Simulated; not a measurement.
Valence configurations of Am+ (all share [Rn]). Method: Dirac Kohn-Sham, PBE, spin-unpolarised, spherical densities, finite nucleus; open shells fill j = l - 1/2 first; Fermi nuclear charge, rms radius 5.9048 fm; computed with a radial shooting solver on a logarithmic mesh with Libxc functionals. Energies are relative to 5f7 7s1; eigenvalues in eV.

| valence | E (eV) | e(5f5/2) | e(5f7/2) | e(6d3/2) | e(7p1/2) | e(7s1/2) |
|---|---|---|---|---|---|---|
| 5f7 7s1 | 0.000 | -9.025 | -7.880 | - | - | -8.999 |
| 5f7.5 7s0.5 | 0.918 | -6.956 | -5.860 | - | - | -8.373 |
| 5f6 7s2 | 0.523 | -13.860 | - | - | - | -10.329 |
| 5f6 7s1 7p1 | 4.174 | -14.864 | - | - | -7.221 | -10.904 |
| 5f8 | 2.469 | -5.232 | -4.185 | - | - | - |
| 5f6.5 7s1 7p0.5 | 1.547 | -11.861 | -10.665 | - | -6.525 | -9.966 |
| 5f7 6d0.5 7s0.5 | 1.008 | -8.414 | -7.273 | -6.632 | - | -8.698 |
| 5f5 7s1 7p2 | 14.360 | -21.319 | - | - | -8.500 | -12.679 |
| 5f7 6d1 | 2.064 | -7.851 | -6.714 | -6.262 | - | - |
| 5f5 6d1 7s1 7p1 | 10.458 | -18.648 | - | -11.038 | -7.545 | -11.467 |

NIST lists [Rn] 5f7 7s1 as the ground configuration; this level of theory agrees among the configurations tried. The energies are those of spherical spin-averaged densities, not of single terms.

Run times: 10 timed runs behind this needed 0.2 to 0.25 s of wall time each (median 0.22 s), on one thread (processor not recorded).
